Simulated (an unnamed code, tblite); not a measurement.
Removing and adding an electron: W(NH)2(OSiMe3)2 (C6H20N2O2Si2W). The state is a singlet with charge 0. Geometry: PBE-D4/def2-SVP. The unnamed code, gas phase; energy differences of separate SCF runs; the oxidised species was run as a doublet alone; the reduced species was run as a doublet alone.

Cartesian coordinates in Å:
```
W -0.410 -0.606 1.282
N 1.072 0.279 1.713
H 1.781 0.556 2.397
N -1.042 -1.483 2.680
H -1.159 -1.863 3.620
O 0.044 -1.851 -0.085
Si 1.436 -2.398 -0.912
C 2.304 -0.892 -1.641
C 0.828 -3.574 -2.249
C 2.534 -3.272 0.345
H 3.242 -1.173 -2.163
H 2.555 -0.175 -0.832
H 1.649 -0.369 -2.369
H 0.146 -3.053 -2.952
H 1.677 -3.984 -2.836
H 0.275 -4.425 -1.803
H 2.834 -2.566 1.147
H 1.994 -4.118 0.817
H 3.457 -3.670 -0.125
O -1.705 0.668 0.713
Si -1.782 2.341 0.370
C -0.474 2.718 -0.933
C -1.429 3.268 1.971
C -3.521 2.673 -0.266
H -0.662 2.140 -1.862
H 0.532 2.442 -0.554
H -0.459 3.795 -1.198
H -0.426 2.991 2.356
H -1.451 4.367 1.820
H -2.177 3.011 2.749
H -3.726 2.081 -1.181
H -4.277 2.396 0.496
H -3.657 3.746 -0.513
```

In the def2 sets W takes a core potential; there is no spin–orbit coupling. The xTB rows come from tblite. Single mean-field runs in def2-TZVP are fitted with def2-universal-jkfit. HOMO above LUMO, or a gap near zero within one spin, warns that the state may not be the lowest or that an electron is smeared out.

```json
{"level": "GFN1-xTB", "−HOMO (eV)": "10.18", "vertical IE (eV)": "12.54", "−LUMO (eV)": "6.05", "vertical EA (eV)": "3.62", "HOMO–LUMO gap (eV)": "4.13", "IE − EA (eV)": "8.92", "remarks": "–"}
{"level": "PBE-D4/def2-TZVP", "−HOMO (eV)": "5.87", "vertical IE (eV)": "8.26", "−LUMO (eV)": "1.44", "vertical EA (eV)": "-0.86", "HOMO–LUMO gap (eV)": "4.43", "IE − EA (eV)": "9.11", "remarks": "HOMO above zero (-1 doublet), gap within one spin near zero (+1 doublet), gap within one spin near zero (-1 doublet)"}
{"level": "BHLYP-D4/def2-TZVP", "−HOMO (eV)": "8.41", "vertical IE (eV)": "8.84", "−LUMO (eV)": "-0.28", "vertical EA (eV)": "-0.64", "HOMO–LUMO gap (eV)": "8.70", "IE − EA (eV)": "9.48", "remarks": "HOMO above zero (-1 doublet), spin-contaminated (⟨S²⟩ 0.87) (+1 doublet)"}
```

(1) Estimate the rows for GFN2-xTB, PBE0-D4/def2-TZVP.

Results:

(1) 
```csv
level,−HOMO (eV),vertical IE (eV),−LUMO (eV),vertical EA (eV),HOMO–LUMO gap (eV),IE − EA (eV),remarks
GFN2-xTB,8.78,11.53,5.70,3.55,3.07,7.98,–
PBE0-D4/def2-TZVP,7.19,8.76,0.64,-0.81,6.54,9.57,HOMO above zero (-1 doublet)
```

Relaxing the oxidised species (PBE-D4/def2-SVP) changes its energy by -0.49 eV at PBE-D4/def2-TZVP, so the adiabatic ionisation energy to this nearest minimum is 7.76 eV. At PBE0-D4/def2-TZVP it is 7.87 eV.  Relaxing the reduced species (PBE-D4/def2-SVP) changes its energy by -0.86 eV at PBE-D4/def2-TZVP, so the adiabatic electron affinity to this nearest minimum is 0.00 eV. At PBE0-D4/def2-TZVP it is 0.06 eV. The highest occupied level of the relaxed charge -1 doublet lies above zero (up to 1.36 eV). Energy differences put its binding near zero (0.00 eV; each at its own geometry, to the charge 0 singlet, at PBE-D4/def2-TZVP), which leaves it undecided.     A HOMO above zero means that the electron is unbound at that level or that self-interaction error raises the level; the energy of removing that electron tells which. Raw xTB energy differences between charge states are shifted by several eV; the methods need an empirical correction for them. Sets without diffuse functions give affinities that are too small. A negative affinity means that the extra electron isn't bound; its size then hangs on the basis.

Wall time of the runs with 33 atoms in the input: BHLYP-D4/def2-TZVP single point in the unnamed code (3 runs), 4.5 to 12 s each on one NVIDIA H100 GPU, with 2 threads; PBE-D4/def2-TZVP single point in the unnamed code (5 runs), 4.7 to 21 s each on one NVIDIA H100 GPU, with 2 threads; PBE0-D4/def2-TZVP single point in the unnamed code (3 runs), 7 to 17 s each on one NVIDIA H100 GPU, with 2 threads. They ran on 2 threads of AMD EPYC 7R13, plus one NVIDIA H100 GPU. The hosts and some GPUs were shared, and the unnamed code was a development build.
